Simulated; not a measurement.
`C=C(O)B[SiH3]` + H₂Se → `C=C([SeH])B[SiH3]` + H₂O  (substitution at a C–O bond)

Program: an electronic-structure code. Geometries: PBE0-D4/def2-TZVP. ΔE: electronic, gas phase. CBS: MP2 limit from def2 TZ/QZ plus the TZ coupled-cluster correction, frozen cores. This one scheme is used for every species. Functionals use def2-TZVPP. For Se outer-core shells are correlated without core-valence functions, which leaves a few kJ/mol of doubt a bond. Scalar relativity is left out up to krypton. One conformer a species, not always the lowest.

`C=C(O)B[SiH3]`:

```xyz
12

C    -1.884   -0.780   -1.104
C    -0.686   -0.676   -0.500
O     0.086   -1.796   -0.402
B    -0.234    0.683    0.053
Si    1.532    0.978    0.984
H    -2.511    0.095   -1.193
H    -2.245   -1.721   -1.509
H     0.905   -1.569    0.049
H    -0.981    1.606   -0.082
H     2.352   -0.272    1.072
H     1.318    1.462    2.376
H     2.348    1.989    0.256
```

H₂Se:

Cartesian coordinates in Å:
```
Se 0.580 0.322 0.169
H 0.151 -0.485 -0.978
H -0.731 0.163 0.809
```

`C=C([SeH])B[SiH3]`:

Z-matrix (Å, degrees):
```
Si
B 1 2.013
H 1 1.491 2 116.5
H 1 1.491 2 108.7 3 -121.7
H 1 1.491 2 108.6 3 121.6
C 2 1.538 1 130.2 3 -0.2
H 2 1.201 1 115.1 3 179.6
Se 6 1.911 2 123.3 1 -1.2
C 6 1.344 2 118.3 1 178.6
H 8 1.466 6 95.2 2 0.9
H 9 1.087 6 123.7 2 -179.3
H 9 1.084 6 119.4 2 0.6
```

H₂O:

```xyz
3

O     0.048   -0.053   -0.383
H     0.731    0.007    0.288
H    -0.779    0.046    0.095
```

| species | ωB97M-V energy (Eh) |
| --- | --- |
| `C=C(O)B[SiH3]` | -469.91012 |
| H₂Se | -2402.60522 |
| `C=C([SeH])B[SiH3]` | -2796.08550 |
| H₂O | -76.43342 |

(1) Work out ΔE.

Largest T1 diagnostic among the species: 0.014.

Answers

(1) ΔE = (-2796.08550) + (-76.43342) − (-469.91012) − (-2402.60522) = -0.00358 Eh = -9.4 kJ/mol. CCSD(T)/CBS gives -24.5 kJ/mol.

The D4 term adds −9.9 kJ/mol with B3LYP and −5.3 kJ/mol with PBE0; it sums over pairs of atoms, weighted by their polarisabilities, and B3LYP, whose exchange is more repulsive, gets the larger term. In def2-TZVPP, CCSD(T) changes the Hartree–Fock value by −19.0 kJ/mol (the triples alone add −2.1 kJ/mol) and MP2 changes it by −31.3 kJ/mol.

B3LYP here is the variant with VWN-RPA as its local correlation; programs differ in this.

Wall times of runs on species here (3 to 12 atoms): PBE0-D4/def2-TZVPP single point (4 runs), 0.2 to 6 s each; B97M-V/def2-TZVPP single point (3 runs), 0.55 to 15 s each; PBE0-D4/def2-TZVP vibrational analysis (3 runs), 0.8 s to 4.6 min each; wB97M-V/def2-TZVPP single point (4 runs), 0.55 to 21 s each; PBE0-D4/def2-TZVP relaxation (4 runs), 0.8 s to 4.3 min each; CCSD(T)/def2-TZVPP single point (4 runs), 0.3 s to 7.9 min each. They ran on 2 to 4 threads of AMD EPYC 7R13 or Arm Neoverse V1 (where recorded). Some hosts were shared, and the program was a development build.
